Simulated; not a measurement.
Basis-set extrapolation for C$_{3}$H$_{6}$OSi (`O=C1CC[SiH2]1`) (PBE0-D4/def2-TZVP geometry, frozen core). Multiplicity 1, RHF reference.

```
                      def2-TZVPP   def2-QZVPP
                 HF  -480.938921  -480.956476
    MP2 correlation    -0.839965    -0.898369
CCSD(T) correlation    -0.917107      not run
```

Energies in hartree. Use E(X) = E(∞) + A·exp(−7.88·√X) for Hartree–Fock and E(X) = E(∞) + B·X^(−2.97) for correlation, with X = 3 and 4, and add CCSD(T) minus MP2 of the smaller set to the MP2 limit.

**Question.** What is the CCSD(T) energy at the basis-set limit?

**Answer.** HF limit: -480.956476 + (-0.017555) × 0.13774 = -480.95889. MP2 limit: -0.898369 + (-0.058404) × 0.74074 = -0.94163. Higher-order term: -0.917107 − (-0.839965) = -0.07714. Total: -481.97766 hartree, 319.3 kJ/mol below CCSD(T)/def2-TZVPP.

Wall-clock times of runs on this molecule (11 atoms): PBE0-D4/def2-TZVPP single point, 1.9 s; PBE0-D4/def2-TZVP vibrational analysis, 2.2 min. They ran on 4 threads of virtual AMD Turin. The hosts were shared, and the program was a development build.
